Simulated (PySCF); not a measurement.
**Distorted geometries of Th(NH)2**

Th(NH)2 (singlet). PySCF 2.14.0, RKS B3LYP, Th Stuttgart RSC 1997 with ECP60, N def2-SVP, H def2-SVP; non-relativistic Hamiltonian with scalar-relativistic core potentials where named; density fitting; no spin-orbit coupling. Relaxed geometry:

```xyz
5

Th    1.0249    0.0732    0.0000
N    -0.0644   -0.0046    1.6768
H    -0.8282   -0.0591    2.3519
N    -0.0644   -0.0046   -1.6768
H    -0.8282   -0.0591   -2.3519
```

Question: Order these distorted geometries by energy above the relaxed one, lowest first.
A.
```xyz
5

Th    1.0337    0.1745    0.2540
N    -0.1203    0.0332    1.4133
H    -0.9118   -0.0373    2.3295
N     0.0426   -0.0885   -1.6863
H    -0.8045   -0.1362   -2.3106
```
B.
```xyz
5

Th    1.0115    0.0376    0.0025
N    -0.0447    0.0242    1.7178
H    -0.7822   -0.0554    2.3334
N    -0.1248    0.0080   -1.6757
H    -0.8200   -0.0686   -2.3781
```
C.
```xyz
5

Th    1.0936   -0.0373   -0.0399
N    -0.0998    0.1291    1.7040
H    -0.9223   -0.0929    2.2810
N     0.0372    0.0806   -1.5264
H    -0.8690   -0.1338   -2.4187
```

Answer: B (0.12 eV), C (1.68 eV), A (3.94 eV).

Question: Which forces (eV/Å) act in the one that lies 3.94 eV up?

Answer: 
```
Th   13.37   1.31 -17.93
N   -17.29  -1.91  18.53
H     2.45   0.17  -3.25
N     0.53   0.48   1.87
H     0.93  -0.05   0.78
```
Forces carry noise of the integration grid, about 0.01 to 0.03 eV/Å.

Run times: 5 timed runs behind this (inputs of 5 atoms) took 6.3 s to 1.7 min of wall time each (median 6.7 s), on 2 threads of Arm Neoverse V1. The hosts were shared with other jobs.
